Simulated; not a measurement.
`[SiH3][CH2][AlH][Cl]` + CH₃SH → `CS[SiH3]` + `[CH3][AlH][Cl]`  (ligand exchange at the Si–C bond)

Gas-phase electronic energies from the program, PBE0-D4/def2-TZVP geometries. CCSD(T)/CBS adds triple-zeta CCSD(T) − MP2 to the extrapolated MP2 energy (def2 sets, frozen cores). This one scheme is used for every species. Functionals use def2-TZVPP. B3LYP here is the variant with VWN-RPA as its local correlation; programs differ in this. HSE06 is defined as in plane-wave codes. One conformer a species, not always the lowest.

| level | ΔE (kJ/mol) | difference from CCSD(T)/CBS |
| --- | --- | --- |
| LDA (SPW92) | -46.1 | -0.5 |
| revPBE-D4 | -49.5 | -3.9 |
| BLYP-D4 | -48.7 | -3.1 |
| r2SCAN-D4 | -48.6 | -3.0 |
| B97M-V | -49.2 | -3.6 |
| PBE0-D4 | -47.5 | -1.9 |
| B3LYP-D4 | -47.6 | -2.0 |
| r2SCANh-D4 | -48.2 | -2.6 |
| HSE06-D4 | -47.6 | -2.0 |
| BHLYP-D4 | -46.4 | -0.8 |
| CAM-B3LYP-D4 | -45.2 | 0.4 |
| ωB97X-V | -45.7 | -0.1 |
| ωB97M-V | -45.4 | 0.2 |
| B2PLYP | -47.4 | -1.8 |
| PBE-QIDH | -46.7 | -1.1 |
| PBE | -49.3 | -3.7 |
| revPBE | -49.9 | -4.3 |
| BLYP | -49.3 | -3.7 |
| r2SCAN | -48.9 | -3.3 |
| PBE0 | -48.1 | -2.5 |
| B3LYP | -48.2 | -2.6 |
| r2SCANh | -48.6 | -3.0 |
| r2SCAN0 | -48.1 | -2.5 |
| HSE06 | -48.2 | -2.6 |
| BHLYP | -47.3 | -1.7 |
| CAM-B3LYP | -45.9 | -0.3 |
| LC-ωPBE | -44.8 | 0.8 |
| RPA@PBE/def2-TZVPP | -39.2 | 6.4 |
| MP2/def2-SVP | -41.0 | 4.6 |
| CCSD/def2-SVP | -38.9 | 6.7 |
| CCSD(T)/def2-SVP | -38.8 | 6.8 |
| HF/def2-TZVPP | -46.4 | -0.8 |
| MP2/def2-TZVPP | -45.9 | -0.3 |
| SCS-MP2/def2-TZVPP | -44.5 | 1.1 |
| CCSD/def2-TZVPP | -42.2 | 3.4 |
| HF/def2-QZVPP | -46.0 | -0.4 |
| SCS-MP2/def2-QZVPP | -46.2 | -0.6 |
| HF/CBS(def2) | -46.0 | -0.4 |
| MP2/CBS(def2) | -48.8 | -3.2 |
| CCSD/CBS(def2) | -45.2 | 0.4 |
| CCSD(T)/CBS | -45.6 | 0 |

Largest T1 diagnostic among the species: 0.010.

Leaving LDA and LC-ωPBE aside and taking each functional with its dispersion term where it has one, the values spread over 4.3 kJ/mol, from revPBE-D4 to CAM-B3LYP-D4. LDA lies +3.2 kJ/mol from PBE without D4. At CCSD(T), def2-SVP lies +6.8 kJ/mol from the extrapolated value and def2-TZVPP +2.9 kJ/mol.

CCSD(T)/CBS has its own doubt, a few kJ/mol and more with outer-core shells, so smaller differences from it don't rank the levels.

Wall-clock times of runs on species here (6 to 10 atoms): CCSD(T)/def2-SVP single point (4 runs), 0.2 to 6 s each; PBE-D4/def2-TZVPP single point (4 runs), 0.4 to 7 s each; CAM-B3LYP-D4/def2-TZVPP single point (4 runs), 0.45 to 10 s each; wB97X-V/def2-TZVPP single point (4 runs), 0.9 to 20 s each; PBE0-D4/def2-TZVP relaxation (4 runs), 2.7 s to 1.9 min each; PBE0-D4/def2-TZVP vibrational analysis (4 runs), 7.5 s to 5.2 min each. They ran on 2 to 4 threads of various Arm Neoverse and Intel Xeon processors (where recorded). Some hosts were shared with other jobs. The program was a development build.
